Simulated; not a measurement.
Species: Rb2+. Configuration: [Ar] 3d10 4s2 4p5.

Method: Dirac Kohn-Sham, LDA (Slater exchange, Perdew-Wang correlation), spin-unpolarised, spherical densities, finite nucleus; open shells fill j = l - 1/2 first; Fermi nuclear charge, rms radius 4.2036 fm; computed with a radial shooting solver on a logarithmic mesh with Libxc functionals.

Energy parts (eV):
part                       energy
total                  -81000.387
kinetic                 83281.083
electron-nucleus      -195001.954
Hartree                 33349.877
exchange-correlation    -2629.394

Orbitals (lengths in bohr, moments of r in powers of bohr; <r^-3> diverges for s and p1/2; r(max) is where P^2 peaks; r(90%) holds 90 % of the orbital's charge):
orbital	occ.	eigenvalue (eV)	<r>	r(max)	r(90%)	<r^-3>
1s1/2	2	-15024.32	0.04034	0.02632	0.0722	-
2s1/2	2	-2024.523	0.1778	0.1499	0.275	-
2p1/2	2	-1839.723	0.1524	0.1173	0.249	-
2p3/2	4	-1779.050	0.1565	0.1207	0.255	1564
3s1/2	2	-316.8331	0.5114	0.4516	0.760	-
3p1/2	2	-250.5916	0.5121	0.4407	0.780	-
3p3/2	4	-241.4491	0.5227	0.4496	0.796	238.0
3d3/2	4	-125.0392	0.5228	0.3904	0.852	31.81
3d5/2	6	-123.4846	0.5266	0.3931	0.858	30.65
4s1/2	2	-50.4784	1.420	1.245	2.09	-
4p1/2	2	-34.5339	1.615	1.377	2.41	-
4p3/2	3	-33.5325	1.646	1.404	2.46	26.16
5s1/2	0	-13.0554	3.586	3.261	5.16	-
4d3/2	0	-12.8659	2.537	2.040	3.95	1.510
4d5/2	0	-12.7945	2.550	2.053	3.97	1.457

The highest occupied level is 4p3/2 at -33.532 eV. For comparison, the ionisation energy in NIST's Atomic Spectra Database is 39.247 eV (semi-empirical). In exact Kohn-Sham theory the highest level is minus the ionisation energy, but local and semilocal functionals leave it too shallow, through self-interaction and a potential that decays too fast; potentials with the right tail come closer. Summed over all electrons, <r^2> = 26.03 bohr^2, which gives a Langevin (diamagnetic) susceptibility term of -20.6 x 10^-6 cm^3/mol. The density falls to 0.001 e/bohr^3 at r = 3.41 bohr.

Beside tabulated values, note that spin-unpolarised runs miss the spin-polarisation part of the exchange energy of open shells.

Timing: the run behind this took 0.09 s of wall time on one thread (processor not recorded).
